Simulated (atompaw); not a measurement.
# Logarithmic derivatives: cobalt (Co), PAW (atompaw)

cobalt (Co), PAW, made with atompaw 4.2.0.5 (LDA (PW92), scalar-relativistic). Core [Ar], reference 3d7 4s2 4p0. Waves: 4s (bound); 4s channel at 0.05 Ry; 4p (bound, empty); 4p channel at 2 Ry; 3d (bound); 3d channel at 0.2 Ry. Local part: troulliermartins scheme with l = 3 at 0 Ry, radius 3.00 bohr. Core correction: smooth core density matched at 2.45 bohr. Augmentation charge: sinc compensation charge, radius 2.25 bohr; PAW radius 3.00 bohr; waves and projectors: bloechl.

The phase is arctan(r·u′/u) with u = r·R(r), unwrapped; energies in Ry, scanned from -3 to 5 Ry. A pole is an energy at which the radial function vanishes at the test radius. The pseudo phase is shifted by a multiple of π to meet the all-electron one at the reference energy, and phase errors are pseudo minus all-electron; the curves can meet again beyond the range given. Levels narrower than the energy grid can be missing from the lists of poles.

```tsv
channel	radius (bohr)	reference energy (Ry)	poles, all-electron	poles, pseudo	unbroken range about the reference energy with phases within 0.05 rad	phase error 1 Ry above the reference energy (rad)
s	3.02	-0.42	0.49	0.50	below 1.9	+0.002
p	3.02	-0.10	1.31	1.31	below 3.5	-0.000
d	3.02	-0.62	-0.57, 2.81	-0.57, 3.13	below 3.3	+0.000
```

Phases in the p channel:

```csv
E (Ry),all-electron,pseudo
-3.00,1.367,1.366
-2.76,1.357,1.356
-2.52,1.345,1.345
-2.28,1.331,1.331
-2.04,1.314,1.314
-1.80,1.294,1.293
-1.56,1.267,1.267
-1.32,1.233,1.232
-1.08,1.184,1.184
-0.84,1.111,1.111
-0.60,0.989,0.989
-0.36,0.749,0.748
-0.12,0.202,0.202
0.12,-0.630,-0.630
0.36,-1.113,-1.113
0.60,-1.329,-1.329
0.84,-1.445,-1.445
1.08,-1.519,-1.519
1.32,-1.573,-1.573
1.56,-1.617,-1.617
1.80,-1.656,-1.656
2.04,-1.695,-1.695
2.28,-1.736,-1.736
2.52,-1.785,-1.785
2.76,-1.849,-1.850
3.00,-1.940,-1.944
3.24,-2.092,-2.104
3.48,-2.390,-2.431
3.72,-3.013,-3.126
3.96,-3.753,-3.861
4.20,-4.150,-4.218
4.44,-4.339,-4.388
4.68,-4.445,-4.484
4.92,-4.512,-4.547
```

Timing: the atompaw run behind this needed 8 s of wall time on one thread (processor not recorded).
